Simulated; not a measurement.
C₂H₆B₂ (`B/C=C/B`), relaxed with RKS PBE-D4/def2-SVP from a rough embedded geometry. The force threshold is 0.03 eV/Å; the program also tests the step.

Total charge 0; spin multiplicity 1.

Start:

```xyz
10

B    -0.098    1.855    0.564
C     0.153    0.606   -0.226
C    -0.168   -0.585    0.293
B     0.088   -1.919   -0.636
H    -0.597    1.855    1.678
H     0.180    2.979    0.130
H     0.595    0.700   -1.246
H    -0.608   -0.694    1.209
H    -0.143   -2.943   -0.118
H     0.599   -1.853   -1.649
```

```tsv
step	energy (eV)	largest force (eV/Å)	largest move (Å)
1	-3513.7332	5.089	0.000
2	-3514.0299	1.850	0.163
3	-3514.2430	0.108	0.117
4	-3514.2442	0.045	0.024
5	-3514.2444	0.023	0.023
```

End:

```xyz
10

B    -0.104    1.928    0.581
C     0.141    0.628   -0.246
C    -0.164   -0.623    0.231
B     0.110   -1.929   -0.578
H    -0.616    1.840    1.683
H     0.210    3.021    0.152
H     0.590    0.677   -1.257
H    -0.615   -0.671    1.242
H    -0.146   -3.025   -0.116
H     0.594   -1.845   -1.692
```

Run time 4.5 s (4 threads of a server CPU on a shared host); peak host memory 0.12 GiB.
